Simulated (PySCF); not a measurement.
Part of a log for Ni(AsH3)2(CO)2 (`[O+]#[C-]->[Ni](<-[AsH3])(<-[AsH3])<-[C-]#[O+]`): ground state, then the species with a core hole.

Theory: PySCF, delta-SCF UKS SCAN, pcX-2 on the ionised atom (unc-x2c-TZVPall on a metal), pcseg-1 elsewhere, spin-free X2C. The program numbers atoms from 0. The cycles run on a coarse integration grid; for E(ground) and E(ion) the exchange–correlation energy is redone on a finer one, so they differ from the last cycle, and only they enter the binding energy.

Coordinates (Å, PBE0-D3(BJ)/def2-SVP):
```
Ni    -0.568181     0.028715    -0.393728
As    -0.480576    -0.059936     1.892432
H      0.216499    -1.183852     2.643000
H     -1.760116    -0.137045     2.707217
H      0.138301     1.046751     2.731593
As     1.622624     0.009030    -1.046359
H      2.556821    -1.147261    -0.726371
H      2.618624     1.083877    -0.640632
H      1.976719     0.056059    -2.521787
C     -1.304100     1.552248    -0.903062
O     -1.809316     2.512220    -1.272356
C     -1.332860    -1.441720    -1.007059
O     -1.843809    -2.371206    -1.440668
```

```
ground state, core basis on atom 10 (O), 202 functions
  cycle   1  E = -6259.59749819  |g| = 1.06e-01
  cycle   2  E = -6259.58939027  |g| = 2.30e-01
  cycle   3  E = -6259.58107839  |g| = 3.59e-01
  cycle   4  E = -6259.59693068  |g| = 8.23e-02
  cycle   5  E = -6259.59809465  |g| = 1.95e-02
  cycle   6  E = -6259.59816361  |g| = 7.78e-03
  cycle   7  E = -6259.59817055  |g| = 2.78e-03
  cycle   8  E = -6259.59817374  |g| = 5.50e-04
  cycle   9  E = -6259.59817114  |g| = 1.73e-04
  E(ground) = -6259.32730292 Eh
hole in O 1s of atom 10
  cycle   1  E = -6238.94178816  |g| = 2.22e+00
  cycle   2  E = -6235.84784154  |g| = 3.20e+00
  cycle   3  E = -6237.26402975  |g| = 2.34e+00
  cycle   4  E = -6235.58728135  |g| = 4.16e+00
  ...
  cycle  24  E = -6239.79825616  |g| = 1.61e-03
  cycle  25  E = -6239.79826039  |g| = 8.29e-04
  cycle  26  E = -6239.79826009  |g| = 1.53e-04
  E(ion) = -6239.53099448 Eh   <S^2> = 0.7837   hole on atom = 1.000
```

**Question.** What is the O 1s binding energy of atom 10?

**Answer.** (-6239.530994 − (-6259.327303)) Eh × 27.2114 eV/Eh = 538.68 eV, for the oxygen bonded to C.

```
ground state, core basis on atom 9 (C), 202 functions
  cycle   1  E = -6259.52484932  |g| = 5.85e-01
  cycle   2  E = -6247.31425254  |g| = 8.70e+00
  cycle   3  E = -6259.55489730  |g| = 3.76e-01
  cycle   4  E = -6259.56822084  |g| = 1.73e-01
  ...
  cycle   8  E = -6259.57262968  |g| = 3.92e-03
  cycle   9  E = -6259.57263329  |g| = 1.41e-03
  cycle  10  E = -6259.57263752  |g| = 3.78e-04
  E(ground) = -6259.30508722 Eh
hole in C 1s of atom 9
  cycle   1  E = -6248.23713218  |g| = 1.49e+00
  cycle   2  E = -6244.89673725  |g| = 2.58e+00
  cycle   3  E = -6247.70784026  |g| = 1.52e+00
  cycle   4  E = -6243.06885738  |g| = 4.69e+00
  ...
  cycle  13  E = -6248.82661637  |g| = 1.02e-03
  cycle  14  E = -6248.82661367  |g| = 5.15e-04
  cycle  15  E = -6248.82661654  |g| = 1.93e-04
  E(ion) = -6248.56125127 Eh   <S^2> = 0.9567   hole on atom = 1.000
```

**Question.** What is the C 1s binding energy of atom 9?

**Answer.** (-6248.561251 − (-6259.305087)) Eh × 27.2114 eV/Eh = 292.36 eV, for the carbon bonded to Ni and O.

The ground state is recomputed for each atom, because the flexible core basis sits on the ionised atom alone; energies of different blocks can't be mixed. The unrestricted hole states depart most from a pure doublet (⟨S²⟩ = 0.75; over 0.85 named) for atom 9 (0.96), which makes this value less certain. Geometry: PBE0-D3(BJ)/def2-SVP; no solvent, vibrations or thermal averaging. Metal 2p energies of this one-determinant scheme are less reliable than its 1s energies.

Time: 29 s of wall time; peak memory 0.83 GiB. Hardware: an AMD EPYC 9B45 with one thread, shared host.
Labels such as C1 count atoms from 1, the log's own numbers from 0.
